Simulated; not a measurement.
Reactions of `C[S][Mg][F]`.

Calculated with an electronic-structure code (gas phase, PBE0-D4/def2-TZVP geometries, no zero-point term in ΔE). CBS: MP2 limit from def2 TZ/QZ plus the TZ coupled-cluster correction, frozen cores. This one scheme is used for every species. def2 core potentials past Kr. For Br, In, Mg, Se outer-core shells are correlated without core-valence functions, which leaves a few kJ/mol of doubt a bond. Scalar relativity is left out up to krypton. Each species was taken in one conformer, which may not be the lowest.

(1) Order these by ΔE at CCSD(T)/CBS, lowest first. (Best estimate.)
A. `C[S][Mg][F]` + `NC(F)S` → `[F][Mg][SH]` + `CSC(N)F`
B. `C[S][Mg][F]` + `[SeH][InH2]` → `C[Se][InH2]` + `[F][Mg][SH]`
C. `C[S][Mg][F]` + HBr → `[F][Mg][Br]` + CH₃SH
D. `C[S][Mg][F]` + `CC(C)S` → `C[CH](C)[Mg][F]` + `CSS`
E. `C[S][Mg][F]` + `[SiH3]OP` → `[F][Mg][O][SiH3]` + `CSP`
F. `C[S][Mg][F]` + `F[SiH](F)[SeH]` → `C[S][MgH]` + `F[Si](F)(F)[SeH]`
G. `C[S][Mg][F]` + `CC[SeH]` → `CC[Se]C` + `[F][Mg][SH]`
H. `C[S][Mg][F]` + `CSC([SiH3])S` → `C[S][Mg][S]C` + `FC([SiH3])S`

Largest T1 diagnostic: 0.013, for `C[Se][InH2]`.

## Answers

(1) C (-22.3 kcal/mol), E (-16.1 kcal/mol), A (-10.3 kcal/mol), G (-7.6 kcal/mol), B (-4.9 kcal/mol), F (+7.4 kcal/mol), H (+28.3 kcal/mol), D (+33.1 kcal/mol).

Wall-clock times of runs on species here (2 to 13 atoms): PBE0-D4/def2-TZVP relaxation (23 runs), 2.5 s to 6.5 min each; PBE0-D4/def2-TZVP vibrational analysis (21 runs), 3.5 s to 7.5 min each. They ran on 2 to 4 threads of various AMD EPYC, Arm Neoverse and Intel Xeon processors (where recorded). Some hosts were shared, and the program was a development build.
